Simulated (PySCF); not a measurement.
A TDDFT job was run through a driver script with this input:

```
{"job": {"kind": "uv", "xc": "CAM-B3LYP", "basis": "def2-SVPD", "nstates": 8, "ntriplets": 3}, "charge": 0, "multiplicity": 1}
B     -2.329037    -1.397775    -0.019365
C     -1.117752    -0.439493    -0.008467
C      0.159910    -0.924394    -0.008282
C      1.333502    -0.082185     0.003332
C      2.549476    -0.664569     0.009080
B      1.129196     1.467766     0.009986
C     -0.329725     1.914240     0.009055
C     -1.325664     0.998763     0.000516
H     -2.159438    -2.555709    -0.026973
H     -3.420495    -0.974976    -0.019467
H      0.315347    -1.997276    -0.015529
H      2.678102    -1.738736     0.006403
H      3.453169    -0.077636     0.018011
H      2.037865     2.205951     0.016231
H     -0.619154     2.959286     0.014312
H     -2.362900     1.315686    -0.000253
```

Output (SCF cycles cut):

```
converged SCF energy = -282.7175383878

Static polarisability (au): isotropic 103.791, principal 58.072 108.448 144.852

Singlet excitations
state   eV       nm        f      main configurations
  1   3.3911    365.6   0.05354   H->L 0.97
  2   4.2826    289.5   0.00000   H-2->L 0.94
  3   4.8725    254.5   0.00032   H-3->L 0.92
  4   4.9779    249.1   0.06890   H->L+1 0.73, H-1->L 0.25
  5   5.3298    232.6   0.70333   H-1->L 0.71, H->L+1 0.24
  6   5.5442    223.6   0.00001   H-4->L 0.58, H-4->L+1 0.24
  7   5.5934    221.7   0.00003   H-5->L 0.57, H-3->L+1 0.19, H-2->L+1 0.10
  8   6.2366    198.8   0.00005   H-2->L+1 0.68, H-5->L 0.15

Triplet excitations (Tamm-Dancoff, eV): 2.1166 3.2364 3.8130
```

Level of theory: TDDFT CAM-B3LYP/def2-SVPD, vertical, gas phase, core orbitals frozen in the response (PySCF). Geometry: GFN2-xTB; no solvent, vibrations or thermal averaging.

**Question.** How many basis functions and electrons does this run hold?

**Answer.** 224 basis functions for 54 electrons in 27 doubly occupied orbitals.

**Question.** What is the gap between the lowest singlet and the lowest triplet?

**Answer.** 3.3911 − 2.1166 = 1.2745 eV (full response against Tamm–Dancoff).

**Question.** Does any listed singlet fall in the visible range?

**Answer.** No computed singlet lies in the visible range (380 to 750 nm); the lowest, at 366 nm, stands 0.13 eV above its violet end (3.26 eV); a Tamm–Dancoff triplet lies at 586 nm, without intensity as long as spin–orbit coupling is left out.

**Question.** How much of the mean polarisability do the listed states account for?

**Answer.** The sum over states Σ f/ΔE² (ΔE in hartree) gives 23.85 au, 23% of the total; the rest comes from higher roots of the same response equations.

**Question.** Give the mean polarisability in Å³.

**Answer.** 103.79 au × 0.148185 = 15.38 Å³.

**Question.** Which species is it?

**Answer.** `C1C(B)=CC(BC=1)=C` (C6H8B2), point group Cs.

H and L stand for HOMO and LUMO.

The TDDFT CAM-B3LYP/def2-SVPD run behind this (16 atoms in its input) took 52 s (wall time) on one thread of Arm Neoverse V1, with a peak memory of 1 GiB. The host was shared with other jobs.
